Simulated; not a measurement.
Computed with an electronic-structure code on PBE0-D4/def2-TZVP structures; ΔE is electronic, products minus reactants. CBS: MP2 limit from def2 TZ/QZ plus the TZ coupled-cluster correction, frozen cores. This one scheme is used for every species. Functionals use def2-TZVPP. One conformer a species, not always the lowest.

Reaction (ligand exchange at the Si–C bond): `C=C[SiH](F)Cl` + NH₃ → `N[SiH](F)Cl` + `C=C`

**Question.** Is it downhill or uphill in electronic energy at CCSD(T)/CBS, and by how much? (Best estimate.)

**Answer.** The program gave: Downhill: ΔE = -14.6 kcal/mol.

**Question.** What do these levels give: r2SCAN0-D4, CAM-B3LYP-D4, revPBE, BLYP, PBE0, MP2/def2-SVP? (An estimate is asked.)

**Answer.** Computed: r2SCAN0-D4 -15.2, CAM-B3LYP-D4 -15.9, revPBE -13.1, BLYP -14.8, PBE0 -14.3, MP2/def2-SVP -14.7 kcal/mol.

Largest T1 diagnostic among the species: 0.011.

From PBE to PBE0 (25 % exact exchange), in def2-TZVPP and without D4, ΔE moves by −0.9 kcal/mol. The D4 term adds +0.8 kcal/mol with B3LYP and +0.5 kcal/mol with PBE0; it sums over pairs of atoms, weighted by their polarisabilities, and B3LYP, whose exchange is more repulsive, gets the larger term. In def2-TZVPP, CCSD(T) changes the Hartree–Fock value by +2.9 kcal/mol (the triples alone add +0.6 kcal/mol) and MP2 changes it by +2.9 kcal/mol.

B3LYP here is the variant with VWN-RPA as its local correlation; programs differ in this.

Wall times of runs on species here (4 to 9 atoms): PBE0-D4/def2-TZVPP single point (4 runs), 0.46 to 4.6 s each; CCSD(T)/def2-SVP single point (4 runs), 0.35 to 3.4 s each; PBE0-D4/def2-TZVP relaxation (4 runs), 2.4 to 86 s each; PBE0-D4/def2-TZVP vibrational analysis (4 runs), 7.5 s to 2.3 min each. They ran on 2 to 4 threads of AMD EPYC 7B13 or AMD EPYC 7R13 (where recorded). Some hosts were shared, so the times are rough. The program was a development build.
